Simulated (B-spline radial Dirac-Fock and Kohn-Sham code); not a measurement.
Run log: Fr

ΔSCF core binding energies without Breit or QED terms, calculated with a radial atomic solver. Keys: rel is the Hamiltonian (dirac, or spin-free x2c and nr, where L3 and M5 stand for the whole 2p and 3d shells), method is hf or an exchange,correlation pair (spin-unpolarised, also for the hole states), nuc the nuclear model, radius_factor scales its radius, rmax is the box in bohr, h the logarithmic mesh step, order the B-spline order, points the quadrature points per cell, c_factor scales the speed of light, and damp, ndamp, maxit and tol steer the iteration. The run stops when the commutator error falls below 10·tol·max(1, Z/10), or the numerical noise floor, and the energy has settled to about 1e-8 Ha; the virial ratio is −V/T.

Input (task.json):

```json
{"items": [{"Z": 87, "q": 0, "cfg": [[1, 0, 2], [2, 0, 2], [2, 1, 6], [3, 0, 2], [3, 1, 6], [3, 2, 10], [4, 0, 2], [4, 1, 6], [4, 2, 10], [4, 3, 14], [5, 0, 2], [5, 1, 6], [5, 2, 10], [6, 0, 2], [6, 1, 6], [7, 0, 1]], "A": 223, "rrms": 5.6951, "do": "settings", "holes": ["K", "L3", "M5"],
  "settings": [{"rel": "dirac", "method": "rpbe,pbe", "nuc": "fermi", "radius_factor": 1.0, "rmax": 45.0, "h": 0.3, "order": 8, "points": 10, "c_factor": 1.0, "maxit": 60, "damp": 0.5, "ndamp": 3, "tol": 1e-08}]}]}
```

Command: `python xray2_run.py task.json out`

Ground-state iterations:

```
iter   energy (Ha)        error
   1   -24317.92641996  3.49e+00
   2   -24318.66996098  2.13e-01
   3   -24319.01791626  5.20e-02
   4   -24319.02590851  2.36e-02
   5   -24319.02633875  3.16e-03
   6   -24319.02642531  1.45e-03
   7   -24319.02644223  7.22e-05
   8   -24319.02644229  4.53e-05
   9   -24319.02644235  3.51e-06
  10   -24319.02644235  8.16e-07
```

The ground state converged in 10 iterations, with total energy -24319.02644 Ha, virial ratio 1.83999 and highest orbital energy -2.09 eV. ΔSCF binding energies: K (1s) 101809.8 eV, L3 (2p3/2) 15026.5 eV, M5 (3d5/2) 2982.9 eV.
